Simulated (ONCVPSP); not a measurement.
Which change was made? (Ra, ONCV)

ONCVPSP 4.0.1 input, shortened (lines: element, Z, core and valence counts, functional; n l f; lmax; l rc ep ncon nbas qcut; lloc lpopt rc5 dvloc0; l nproj debl; icmod fcfact rcfact), PBE, scalar-relativistic:

```
  Ra 88.00   14    2        4      upf
    1    0    2.00
    2    0    2.00
    2    1    6.00
    3    0    2.00
    3    1    6.00
    3    2   10.00
    4    0    2.00
    4    1    6.00
    4    2   10.00
    4    3   14.00
    5    0    2.00
    5    1    6.00
    5    2   10.00
    6    0    2.00
    6    1    6.00
    7    0    2.00
    2
    0    4.00    0.00    3    8    1.50
    1    3.20    0.00    4    8    4.40
    2    3.90    0.16    4    9    2.20
    4    4    3.15   -1.00
    0    2    1.80
    1    1    3.80
    2    3    1.90
    3    3.25    1.40
```

In the d channel the program set the typed energies aside and used 0.050, 1.950, 3.850 Ha.

Cutoffs, loose and tight: the cutoffs (Ha) at which the residual kinetic energy of the hardest occupied pseudo-wave falls to 1 and 0.1 mHa per electron. They do not see the model core or the augmentation charge, which bear on the density cutoff. Test errors are all-electron minus pseudo excitation energies from the reference, over the configurations 6p6 7s1; 6p6 7s0; 6p6 7s1.5; 6p6 7s1 7p1; variants that change the core or the reference have their own tests.

The base gives: outcome: generated, projector energies reset by the program; cutoff, loose: 3.6 Ha; cutoff, tight: 6.4 Ha; bound ghosts: none; GHOST(+) flags above zero: s; largest test error (meV): +102.

Problem. After one change the result is: outcome: generated, projector energies reset by the program; cutoff, loose: 6.4 Ha; cutoff, tight: 8.4 Ha; bound ghosts: none; GHOST(+) flags above zero: s, d; largest test error (meV): +42. Which change was it?
A. p: rc 2.7; local potential polynomial inside 2.70 bohr (lpopt 4, dvloc0 -1 Ha)
B. core [Rn], valence charge 2; reference 7s1.75; waves now 7s: rc 4.00 bohr, ncon 4, nbas 9, qcut 1.5 1/bohr, 3 projectors, debl 3.7 Ha; p scattering state at 0.18 Ha: rc 4.20 bohr, ncon 4, nbas 8, qcut 2 1/bohr, 2 projectors, debl 3.3 Ha; d scattering state at 0.42 Ha: rc 3.50 bohr, ncon 4, nbas 7, qcut 2.7 1/bohr, 3 projectors, debl 0.5 Ha; local potential polynomial inside 2.35 bohr (lpopt 4, dvloc0 4 Ha)
C. local potential polynomial inside 2.80 bohr (lpopt 5, dvloc0 0 Ha)

Solution. A. The others give: local potential polynomial inside 2.80 bohr (lpopt 5, dvloc0 0 Ha) → outcome: generated, projector energies reset by the program; cutoff, loose: 3.6 Ha; cutoff, tight: 6.4 Ha; bound ghosts: none; GHOST(+) flags above zero: s, d; largest test error (meV): +7.1 | core [Rn], valence charge 2; reference 7s1.75; waves now 7s: rc 4.00 bohr, ncon 4, nbas 9, qcut 1.5 1/bohr, 3 projectors, debl 3.7 Ha; p scattering state at 0.18 Ha: rc 4.20 bohr, ncon 4, nbas 8, qcut 2 1/bohr, 2 projectors, debl 3.3 Ha; d scattering state at 0.42 Ha: rc 3.50 bohr, ncon 4, nbas 7, qcut 2.7 1/bohr, 3 projectors, debl 0.5 Ha; local potential polynomial inside 2.35 bohr (lpopt 4, dvloc0 4 Ha) → outcome: generated, projector energies reset by the program; cutoff, loose: 1.3 Ha; cutoff, tight: 7.7 Ha; bound ghosts: none; GHOST(+) flags above zero: s, p; largest test error (meV): -27.

Cost: 4 timed runs behind this took 4.3 to 5.2 s of wall time each, on one thread (processor not recorded).
